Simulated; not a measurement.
The numbers below are computed, except where a source is named.
Th35+, 55 electrons, occupied as [Kr] 4d10 4f9.

Level of theory: non-relativistic Kohn-Sham, PBE, spin-polarised, spherical densities, point nucleus; open shells are filled with parallel spins first (spin-orbit coupling, left out, can overturn this in heavy ions); relativity is left out, which matters for an element this heavy (a radial shooting solver on a logarithmic mesh with Libxc functionals).

Energy parts (hartree):
total: -23730.0542
kinetic: 23726.6628
electron-nucleus: -53786.7888
Hartree: 6702.2807
exchange-correlation: -372.2089

Orbitals (lengths in bohr, moments of r in powers of bohr; <r^-3> diverges for s and p1/2):
orbital,occ.,eigenvalue (hartree),<r>,<r^-3>,<1/r>
1s up,1,-3570.930,0.01680,-,89.44
1s down,1,-3570.931,0.01680,-,89.44
2s up,1,-652.6402,0.07038,-,21.19
2s down,1,-652.6203,0.07038,-,21.19
2p up,3,-632.4105,0.05936,26270,21.23
2p down,3,-632.3991,0.05936,26280,21.23
3s up,1,-195.3688,0.1750,-,8.353
3s down,1,-195.0398,0.1749,-,8.361
3p up,3,-185.5833,0.1660,5955,8.314
3p down,3,-185.2867,0.1659,5969,8.323
3d up,5,-167.3455,0.1440,1079,8.257
3d down,5,-167.1362,0.1438,1082,8.265
4s up,1,-77.79937,0.3632,-,3.911
4s down,1,-77.48978,0.3637,-,3.902
4p up,3,-73.30177,0.3610,1665,3.846
4p down,3,-72.98915,0.3616,1655,3.837
4d up,5,-65.00765,0.3532,282.8,3.720
4d down,5,-64.67953,0.3539,280.8,3.710
4f up,7,-53.84628,0.3302,75.06,3.525
4f down,2,-53.45842,0.3312,74.72,3.517

The highest occupied level is 4f down at -1454.7 eV. The spin density at the nucleus is -6.75 e/bohr^3 (1s 0.02, 2s -2.55, 3s -13.06, 4s 8.84). The electron density at the nucleus is 5.253e+05 e/bohr^3. Summed over all electrons, <r^2> = 4.275 bohr^2, which gives a Langevin (diamagnetic) susceptibility term of -3.39 x 10^-6 cm^3/mol. Spin moment in Bohr magnetons: 5.

Cost: the calculation behind this took 0.15 s of wall time on one thread (processor not recorded).
